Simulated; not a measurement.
Tb V, configuration [Xe] 4f7.

Method: Dirac Kohn-Sham, PBEsol, spin-unpolarised, spherical densities, finite nucleus; open shells fill j = l - 1/2 first; Fermi nuclear charge, rms radius 5.06 fm; computed with a radial shooting solver on a logarithmic mesh with Libxc functionals.

Energy parts (eV):
part                      energy
total                 -318670.19
kinetic                348460.94
electron-nucleus      -781376.23
Hartree                121086.15
exchange-correlation    -6841.06

Orbitals (lengths in bohr, moments of r in powers of bohr):
| orbital | occ. | eigenvalue (eV) | <r^4> |
|---|---|---|---|
| 1s1/2 | 2 | -51826.44 | 1.065e-06 |
| 2s1/2 | 2 | -8632.100 | 0.0001677 |
| 2p1/2 | 2 | -8207.080 | 0.0001035 |
| 2p3/2 | 4 | -7461.091 | 0.0001371 |
| 3s1/2 | 2 | -1957.486 | 0.006481 |
| 3p1/2 | 2 | -1772.444 | 0.005871 |
| 3p3/2 | 4 | -1618.517 | 0.007246 |
| 3d3/2 | 4 | -1299.137 | 0.005205 |
| 3d5/2 | 6 | -1265.556 | 0.005555 |
| 4s1/2 | 2 | -430.6927 | 0.1579 |
| 4p1/2 | 2 | -358.0835 | 0.1784 |
| 4p3/2 | 4 | -323.4540 | 0.2197 |
| 4d3/2 | 4 | -203.6255 | 0.3067 |
| 4d5/2 | 6 | -197.3162 | 0.3278 |
| 4f5/2 | 6 | -54.6584 | 1.355 |
| 4f7/2 | 1 | -53.7447 | 1.422 |
| 5s1/2 | 2 | -93.0311 | 4.721 |
| 5p1/2 | 2 | -71.9892 | 7.089 |
| 5p3/2 | 4 | -66.6513 | 8.776 |
| 5d3/2 | 0 | -37.8670 | 26.75 |
| 5d5/2 | 0 | -37.2523 | 28.36 |
| 6s1/2 | 0 | -32.1424 | 107.1 |

The highest occupied level is 4f7/2 at -53.745 eV. The density falls to 0.001 e/bohr^3 at r = 3.06 bohr.

Timing: the calculation behind this took 0.14 s (wall time) on one thread (processor not recorded).
